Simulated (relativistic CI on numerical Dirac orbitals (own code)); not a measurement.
**No4+: 5d photoemission**

Computed with this model: Dirac-Coulomb-Breit CI, orbitals from a KLI potential per configuration, model QED, valence Slater integrals scaled by 0.8, multiplet model of photoemission in the sudden approximation; configurations [Rn] 5f12 → [Xe] 4f14 5d9 5f12 6s2 6p6; 80 K; Lorentzian 0.8 eV and Gaussian 0.6 eV FWHM. Energies are those of the free ion, without screening or charge transfer. The energies are binding energies and can lie tens of eV above those of solids. S is read from ⟨S²⟩ = S(S + 1).

Field parameters in Wybourne normalisation; cubic f-shell fields have B⁴₄ = √(5/14) B⁴₀ and B⁶₄ = −√(7/2) B⁶₀. The field is a parameter set, without covalency.

free ion: ground-state S = 0.98, centroid 213.70 eV. Peaks (eV, height): 201.3 (100), 204.1 (71), 205.3 (38), 206.6 (35), 208.2 (23), 209.1 (23), 211.7 (53), 213.0 (32), 214.3 (36), 224.0 (51), 225.9 (77), 227.9 (16), 230.0 (56).

D3d, B20 = -30, B40 = -1870, B43 = -710, B60 = 2110, B63 = 1280, B66 = -2690 cm⁻¹: ground-state S = 0.98, centroid 213.70 eV. Peaks (eV, height): 201.3 (100), 204.2 (67), 205.4 (37), 206.7 (32), 208.3 (23), 209.1 (22), 211.8 (51), 213.1 (31), 214.4 (34), 224.1 (53), 226.0 (71), 228.0 (15), 230.1 (53).

Oh, B40 = 9290, B60 = 2830 cm⁻¹: ground-state S = 0.96, centroid 213.70 eV. Peaks (eV, height): 201.4 (100), 204.4 (54), 205.5 (31), 207.0 (33), 208.6 (25), 212.0 (47), 214.5 (27), 224.3 (57), 226.2 (60), 229.1 (25), 230.3 (38).

Oh, B40 = -7930, B60 = 1780 cm⁻¹: ground-state S = 0.98, centroid 213.70 eV. Peaks (eV, height): 201.4 (100), 204.3 (66), 205.4 (37), 206.8 (32), 208.4 (24), 211.8 (52), 214.5 (33), 224.2 (53), 226.0 (72), 228.3 (15), 230.2 (51).

Strongest unbroadened transitions for D3d, B20 = -30, B40 = -1870, B43 = -710, B60 = 2110, B63 = 1280, B66 = -2690 cm⁻¹:

```csv
Energy (eV),Relative strength
201.23,71.8
201.24,99.5
201.64,16.1
202.07,15.9
204.19,35.1
204.21,56.6
206.60,26.8
207.31,18.3
214.45,15.8
214.51,21.6
224.05,30.1
224.07,37.2
224.10,35.7
225.51,29.7
225.55,28.7
226.23,75.2
226.26,24.5
230.08,100.0
```
